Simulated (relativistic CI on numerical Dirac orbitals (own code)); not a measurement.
Computed by Dirac-Coulomb-Breit CI, orbitals from a KLI potential per configuration, model QED (radiative potential, 1s self-energy scaled to tabulated hydrogen-like ionisation energies), unscaled Slater integrals (own radial code, finite nucleus).

Configurations in the expansion (outside the closed core [Ne]): 3s2, 3s 3p, 3p2, 3s 3d, 3d2, 3p 3d, 3p 4s, 3d 4s, 3s 4s, 3s 4p, 3s 4d, 3s 4f, 3s 5s, 3s 5p, 3s 5d, 4s2, 3s 5f, 3s 5g, 3s 6s, 3s 6p, 3s 6d. Levels of other configurations are missing.

At this charge energies of transitions that change n are usually good to better than 1 %, and those within a shell (Δn = 0) to a few per cent.

Outline of the computed level scheme of Fr LXXVI. Lowest level of each configuration: 3s2 1S_0 at 0.00 eV; 3s 3p 3P°_0 at 183.03 eV; 3p2 3P_0 at 434.93 eV; 3s 3d 3D_1 at 1252.65 eV; 3p 3d 3F°_2 at 1448.75 eV; 3d2 3F_2 at 2522.85 eV; 3s 4s 3S_1 at 4789.25 eV; 3s 4p 3P°_0 at 4884.18 eV; 3p 4s 3P°_0 at 5005.68 eV.

Some strong electric-dipole decays among the lowest 43 levels: 3s 4s 1S_0 → 3s 3p 1P°_1 (1.2e+14 s⁻¹); 3p 4s 3P°_0 → 3p2 3P_1 (1.1e+14 s⁻¹); 3s 4s 3S_1 → 3s 3p 3P°_2 (9.8e+13 s⁻¹); 3s 4p 3P°_1 → 3s2 1S_0 (9.1e+13 s⁻¹); 3s 4p 1P°_1 → 3s2 1S_0 (8.4e+13 s⁻¹); 3p 4s 3P°_1 → 3p2 1D_2 (7.1e+13 s⁻¹); 3s 4s 1S_0 → 3s 3p 3P°_1 (3.0e+13 s⁻¹); 3s 4s 3S_1 → 3s 3p 3P°_1 (2.6e+13 s⁻¹).

LS names give the leading component of a level, which can be under half, so a name can repeat, a term be missing and a line seem to break the LS rules.

Cost: the run behind this needed 1.3 s of wall time on one thread (processor not recorded).
